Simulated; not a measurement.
The numbers below are computed, except where a source is named.
Nd, configuration [Xe] 4f4 6s1.75 5d0.25 (fractional occupations, a model configuration).

Level of theory: scalar-relativistic Kohn-Sham, LDA (Slater exchange, Perdew-Wang correlation), spin-polarised, spherical densities, point nucleus; open shells are filled with parallel spins first (spin-orbit coupling, left out, can overturn this in heavy ions) (a radial shooting solver on a logarithmic mesh with Libxc functionals).

Energy parts (eV):
total: -261696.63
kinetic: 278474.54
electron-nucleus: -635835.07
Hartree: 101523.85
exchange-correlation: -5859.93

Orbitals (lengths in bohr, moments of r in powers of bohr; <r^-3> diverges for s and p1/2; r(90%) holds 90 % of the orbital's charge):
| orbital | occ. | eigenvalue (eV) | r(90%) | <r^-3> |
|---|---|---|---|---|
| 1s up | 1 | -43359.57 | 0.0427 | - |
| 1s down | 1 | -43359.56 | 0.0427 | - |
| 2s up | 1 | -7013.405 | 0.156 | - |
| 2s down | 1 | -7013.368 | 0.156 | - |
| 2p up | 3 | -6272.407 | 0.145 | 9009 |
| 2p down | 3 | -6272.381 | 0.145 | 9009 |
| 3s up | 1 | -1520.824 | 0.391 | - |
| 3s down | 1 | -1519.720 | 0.391 | - |
| 3p up | 3 | -1287.121 | 0.397 | 1832 |
| 3p down | 3 | -1286.027 | 0.396 | 1834 |
| 3d up | 5 | -962.0041 | 0.378 | 250.3 |
| 3d down | 5 | -961.1416 | 0.377 | 250.6 |
| 4s up | 1 | -302.5224 | 0.874 | - |
| 4s down | 1 | -299.7055 | 0.873 | - |
| 4p up | 3 | -225.9398 | 0.937 | 400.8 |
| 4p down | 3 | -223.1157 | 0.937 | 400.9 |
| 4d up | 5 | -117.0621 | 1.06 | 45.03 |
| 4d down | 5 | -114.2480 | 1.07 | 45.01 |
| 4f up | 4 | -2.3683 | 1.96 | 4.924 |
| 5s up | 1 | -40.8354 | 2.12 | - |
| 5s down | 1 | -39.0315 | 2.14 | - |
| 5p up | 3 | -22.3227 | 2.54 | 54.75 |
| 5p down | 3 | -20.8822 | 2.58 | 52.53 |
| 5d up | 0.25 | -2.0850 | 5.41 | 1.976 |
| 5d down | 0 | -1.4713 | 6.03 | 1.635 |
| 6s up | 1 | -3.6644 | 6.44 | - |
| 6s down | 0.75 | -3.2823 | 6.70 | - |
| 6p up | 0 | -1.2983 | 9.02 | 3.274 |
| 6p down | 0 | -1.1003 | 9.52 | 2.824 |
| 7s up | 0 | -0.1020 | 22.9 | - |
| 7s down | 0 | -0.0717 | 25.7 | - |

The highest occupied level is 5d up at -2.085 eV. Summed over all electrons, <r^2> = 85.81 bohr^2, which gives a Langevin (diamagnetic) susceptibility term of -68 x 10^-6 cm^3/mol.

Timing: the run behind this took 0.56 s of wall time on one thread (processor not recorded).
